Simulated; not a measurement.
Species: Gd13+. Configuration: [Kr] 4d10 4f4 5s1 (not the ground configuration).

Calculated with a radial shooting solver on a logarithmic mesh with Libxc functionals: Dirac Kohn-Sham, PBE, spin-unpolarised, spherical densities, finite nucleus; open shells fill j = l - 1/2 first; Fermi nuclear charge, rms radius 5.1569 fm.

Energy parts (eV):
| part | energy |
|---|---|
| total | -305542.57 |
| kinetic | 333248.30 |
| electron-nucleus | -737697.36 |
| Hartree | 105466.52 |
| exchange-correlation | -6560.04 |

Orbitals (lengths in bohr, moments of r in powers of bohr; r(max) is where P^2 peaks):
orbital,occ.,eigenvalue (eV),<1/r>,r(max)
1s1/2,2,-50295.22,71.65,0.01392
2s1/2,2,-8509.770,17.09,0.07917
2p1/2,2,-8093.786,17.07,0.05981
2p3/2,4,-7397.853,15.09,0.06564
3s1/2,2,-2081.423,6.234,0.2244
3p1/2,2,-1901.035,6.149,0.2117
3p3/2,4,-1758.148,5.646,0.2239
3d3/2,4,-1446.460,5.523,0.1780
3d5/2,6,-1415.334,5.398,0.1815
4s1/2,2,-611.4858,2.637,0.5136
4p1/2,2,-540.6725,2.537,0.5173
4p3/2,4,-507.7616,2.371,0.5425
4d3/2,4,-390.3193,2.179,0.5470
4d5/2,6,-384.1470,2.139,0.5549
4f5/2,4,-242.1218,1.798,0.5290
4f7/2,0,-241.0511,1.786,0.5324
5s1/2,1,-252.5995,1.214,1.088

The highest occupied level is 4f5/2 at -242.12 eV. The electron density at the nucleus is 6.284e+05 e/bohr^3.

The run behind this took 0.17 s on one thread (processor not recorded).
